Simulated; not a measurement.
Geometry (Å), basis aug-cc-pVDZ:
```xyz
9

C     -2.35417     0.07609    -0.07374
C     -1.13845     0.18526     0.47865
C      0.10162    -0.69758     0.18502
C      1.30039     0.05204    -0.18559
N      2.22369     0.68717    -0.46636
H     -2.33934    -0.74094    -0.83541
H     -0.91162     0.93052     1.25082
H     -0.14448    -1.38125    -0.63127
H      0.37333    -1.31334     1.05435
```

Output of a run of the program:

```
WARN dft: RAYON_NUM_THREADS=4 ignored (pool sized by the plan → 4); use --threads N
Functional definition: HF
integrals: 0.45 GiB planned
1522 factors; integrals over basis functions are off by at most 6.4e-4 eV
mean field: 0.64 GiB planned
mean field evaluation 1: about -5660.5035 eV, gradient 3.7e1 eV
mean field evaluation 2: about -5660.5136 eV, gradient 3.7e1 eV
mean field evaluation 4: about -5664.7708 eV, gradient 5.6e0 eV
mean field evaluation 8: about -5664.9157 eV, gradient 6.0e-1 eV
mean field evaluation 16: about -5663.0730 eV, gradient 2.8e1 eV
mean field -5664.91932056 eV, -208.1819452103 hartree, gradient 2.6e-6 eV, S^2 0.000000; 0 other end points of the search recorded, 0 dependent functions left out
5 core orbitals not correlated
reference -5664.91932056 eV, -208.1819452103 hartree; 13, 13 occupied and 133, 133 virtual orbitals, 1522 factors
densities: 2.59 GiB planned
second order -19.52711753 eV of doubles, -0.00000000 eV of singles
coupled cluster: 1.35 GiB planned
cycle   1  -19.65757584 eV  change   -1.3e-1 eV  update   1.2e-1
cycle   2  -20.26966896 eV  change   -6.1e-1 eV  update   3.8e-2
cycle   3  -20.42466335 eV  change   -1.5e-1 eV  update   2.2e-2
cycle   4  -20.42477655 eV  change   -1.1e-4 eV  update   7.7e-3
cycle   5  -20.42353260 eV  change    1.2e-3 eV  update   4.9e-3
cycle   6  -20.42513539 eV  change   -1.6e-3 eV  update   2.1e-3
cycle   7  -20.42440313 eV  change    7.3e-4 eV  update   1.1e-3
cycle   8  -20.42387284 eV  change    5.3e-4 eV  update   5.5e-4
cycle   9  -20.42389865 eV  change   -2.6e-5 eV  update   2.3e-4
cycle  10  -20.42399796 eV  change   -9.9e-5 eV  update   9.8e-5
cycle  11  -20.42386040 eV  change    1.4e-4 eV  update   6.1e-5
cycle  12  -20.42390757 eV  change   -4.7e-5 eV  update   2.8e-5
cycle  13  -20.42390435 eV  change    3.2e-6 eV  update   1.4e-5
cycle  14  -20.42390701 eV  change   -2.7e-6 eV  update   7.6e-6
cycle  15  -20.42391604 eV  change   -9.0e-6 eV  update   4.0e-6
perturbative correction -0.94458112 eV, -0.0347127160 hartree
the calculation of the forces begins
Total energy: -5686.28781772 eV, -208.9672229968 hartree
Atom 0 at    -2.354172     0.076089    -0.073742 Å, force    -1.598827     0.182374    -0.448704 eV/Å
Atom 1 at    -1.138455     0.185258     0.478645 Å, force     1.397095     0.023421     0.514757 eV/Å
Atom 2 at     0.101617    -0.697585     0.185021 Å, force    -0.516093    -0.219539     0.167784 eV/Å
Atom 3 at     1.300389     0.052044    -0.185590 Å, force    -1.861449    -1.157781     0.531741 eV/Å
Atom 4 at     2.223691     0.687168    -0.466357 Å, force     2.559494     1.696126    -0.764609 eV/Å
Atom 5 at    -2.339337    -0.740941    -0.835406 Å, force    -0.013479    -0.352802    -0.313448 eV/Å
Atom 6 at    -0.911622     0.930517     1.250821 Å, force     0.058964     0.337808     0.337309 eV/Å
Atom 7 at    -0.144484    -1.381247    -0.631272 Å, force    -0.110472    -0.290317    -0.370828 eV/Å
Atom 8 at     0.373330    -1.313339     1.054351 Å, force     0.084766    -0.219289     0.345998 eV/Å
Dipole moment:     1.273851    -0.660687     0.116877 e Å
```

Task: Write an input that produces this run.

Result: One answer among several that fit: 
Input:
```yaml
crystal:
  periodic: [false, false, false]
  atoms:
    - {symbol: C, position_ang: [-2.35417190, 0.07608942, -0.07374204]}
    - {symbol: C, position_ang: [-1.13845496, 0.18525793, 0.47864528]}
    - {symbol: C, position_ang: [0.10161686, -0.69758492, 0.18502119]}
    - {symbol: C, position_ang: [1.30038884, 0.05204366, -0.18558989]}
    - {symbol: N, position_ang: [2.22369139, 0.68716770, -0.46635726]}
    - {symbol: H, position_ang: [-2.33933676, -0.74094104, -0.83540601]}
    - {symbol: H, position_ang: [-0.91162219, 0.93051683, 1.25082103]}
    - {symbol: H, position_ang: [-0.14448421, -1.38124696, -0.63127198]}
    - {symbol: H, position_ang: [0.37333025, -1.31333932, 1.05435056]}
basis:
  gaussian:
    orbitals: aug-cc-pVDZ
total_charge: -1
magnetization: {spin_polarized: false}
correlation: {method: ccsd_t, electrons: outside_noble_gas}
output: {forces: true}
```
